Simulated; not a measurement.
Reaction (ligand exchange at the Al–C bond): `NC#[C][AlH][NH2]` + HBr → `[NH2][AlH][Br]` + `C#CN`

Calculated with an electronic-structure code (gas phase, PBE0-D4/def2-TZVP geometries, no zero-point term in ΔE). CBS: MP2 limit from def2 TZ/QZ plus the TZ coupled-cluster correction, frozen cores. This one scheme is used for every species. Functionals use def2-TZVPP. For Br outer-core shells are correlated without core-valence functions, which leaves a few kJ/mol of doubt a bond. Scalar relativity is left out up to krypton. One conformer a species, not always the lowest.

CCSD(T)/CBS gives -22.3 kcal/mol.

(1) Another level gave -21.2 kcal/mol. Which?
A. B97M-V/def2-TZVPP
B. HF/def2-TZVPP
C. BHLYP-D4/def2-TZVPP
D. CCSD(T)/def2-TZVPP

Largest T1 diagnostic among the species: 0.013.

## Answers

(1) D. CCSD(T)/def2-TZVPP -21.2, BHLYP-D4 -22.7, HF/def2-TZVPP -24.2, B97M-V -19.3 kcal/mol.

In def2-TZVPP, CCSD(T) changes the Hartree–Fock value by +3.0 kcal/mol (the triples alone add +0.6 kcal/mol) and MP2 changes it by +2.2 kcal/mol. At CCSD(T), def2-SVP lies +1.0 kcal/mol from the extrapolated value and def2-TZVPP +1.1 kcal/mol. From r2SCAN to r2SCAN0 (25 % exact exchange), in def2-TZVPP and without D4, ΔE moves by −1.2 kcal/mol.

CCSD(T)/CBS has its own doubt, a few kJ/mol and more with outer-core shells, so smaller differences from it don't rank the levels.

Wall-clock times of runs on species here (2 to 10 atoms): CCSD(T)/def2-SVP single point (4 runs), 0.4 to 7.5 s each; PBE0-D4/def2-TZVP vibrational analysis (4 runs), 3.5 s to 3.8 min each. They ran on 2 threads of AMD EPYC 7R13 or Arm Neoverse V1 (where recorded). Some hosts were shared, so the times are rough. The program was a development build.
